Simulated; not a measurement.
A set of 12 reactions (substitution), with CCSD(T)/CBS values in kJ/mol:

| reaction | ΔE |
| --- | --- |
| `CC=C=CC` + `BC(O)O` → `BC(O)OC` + `C=C=CC` | 46.1 |
| `C=C[Si](N)(N)F` + `[GeH3][SeH]` → `C=C[Se][GeH3]` + `N[SiH](N)F` | 45.1 |
| `B[CH](Cl)[GaH][OH]` + HI → `BC(Cl)I` + `[OH][GaH2]` | 22.8 |
| `[BH2][Al]([CH2]F)[O]C` + `O[SiH2][SiH3]` → `FCO[SiH2][SiH3]` + `[BH2][AlH][O]C` | 30.4 |
| `C[O][W](=[NH])(=[NH])[O]C` + `[SH][K]` → `C[S][K]` + `C[O][W](=[NH])(=[NH])[OH]` | -8.2 |
| `B[CH](O)[GeH3]` + `OBCl` → `BC(O)OBCl` + GeH₄ | 67.7 |
| `CNC(C)N` + CH₃SH → `CSC(C)N` + CH₃NH₂ | -13.6 |
| `C=C[CH2][Al]([F])[F]` + `C=CS` → `C=CCSC=C` + `[F][AlH][F]` | 33.9 |
| `[CH3][Zn][NH2]` + `CSC(O)=S` → `COC(=S)SC` + `[NH2][ZnH]` | 74.9 |
| `BCBr` + H–F → `FCBr` + BH₃ | 122.5 |
| `CC(O)F` + `OC(F)F` → `CC(F)OC(F)F` + H₂O | 5.5 |
| `CC(C)BS` + `N#CC[SeH]` → `C[Se]CC#N` + `CCBS` | -13.1 |

Calculated with an electronic-structure code (gas phase, PBE0-D4/def2-TZVP geometries, no zero-point term in ΔE). CCSD(T)/CBS is the MP2 limit (def2-TZVPP, def2-QZVPP) plus CCSD(T) − MP2 in def2-TZVPP, frozen cores. This one scheme is used for every species. Functionals use def2-TZVPP. B3LYP here is the variant with VWN-RPA as its local correlation; programs differ in this. Elements past krypton have def2 core potentials. For Br, Ga, Ge, I, K, Se, W outer-core shells are correlated without core-valence functions, which leaves a few kJ/mol of doubt a bond. Scalar relativity is left out up to krypton. Each species was taken in one conformer, which may not be the lowest. Close contacts that the SMILES don't draw, and that count in the energies: O···B 1.66 Å in `BC(O)O`; O···B 1.65 Å in `BC(O)OC`; Cl···B 2.10 Å in `B[CH](Cl)[GaH][OH]`; I···B 2.47 Å in `BC(Cl)I`.

Task: Give the mean, mean absolute and largest difference (level minus CCSD(T)/CBS, kJ/mol) for: B3LYP-D4, ωB97X-V, ωB97M-V, B2PLYP, PBE, r2SCAN, PBE0, B3LYP, HF/def2-TZVPP, MP2/def2-TZVPP, SCS-MP2/def2-TZVPP, CCSD/def2-TZVPP, MP2/def2-QZVPP, MP2/CBS(def2). (An estimate is asked.)

Result: Computed: 
```csv
level,mean,mean absolute,largest
B3LYP-D4,-3.4,5.3,-19.5
ωB97X-V,-3.1,6.8,-21.8
ωB97M-V,-0.7,4.5,-12.2
B2PLYP,-2.0,4.1,-15.6
PBE,-1.0,4.3,12.0
r2SCAN,-0.8,4.6,14.5
PBE0,0.4,3.3,10.7
B3LYP,-2.4,5.8,-25.0
HF/def2-TZVPP,-4.7,13.1,-47.9
MP2/def2-TZVPP,0.0,2.3,-6.0
SCS-MP2/def2-TZVPP,-2.5,3.8,-9.9
CCSD/def2-TZVPP,0.0,4.9,-10.6
MP2/def2-QZVPP,0.2,3.8,8.9
MP2/CBS(def2),0.5,5.0,11.1
```

The largest T1 diagnostic in the set is 0.020, for `C[O][W](=[NH])(=[NH])[OH]` (customary mark 0.02).

CCSD(T)/CBS is a level of theory with its own doubt, and the functionals carry their triple-zeta basis error, so these figures describe this set and don't rank the functionals.

Wall-clock times of runs on species here (2 to 15 atoms): PBE0-D4/def2-TZVPP single point (48 runs), 0.15 to 10 s each on 2 to 4 threads, plus one NVIDIA H100 GPU for 5 of the runs; wB97X-V/def2-TZVPP single point (48 runs), 0.4 to 18 s each on 2 to 4 threads, plus one NVIDIA H100 GPU for 5 of the runs; MP2/def2-QZVPP single point (34 runs), 4.2 to 53 s each on 2 to 4 threads, plus one NVIDIA H100 GPU for 5 of the runs; PBE0-D4/def2-TZVP vibrational analysis (39 runs), 0.8 s to 4.3 min each on 2 to 4 threads, plus one NVIDIA H100 GPU for one of the runs. They ran on various AMD EPYC, Arm Neoverse and Intel Xeon processors (where recorded). Some hosts and some GPUs were shared, so the times are rough. The program was a development build.
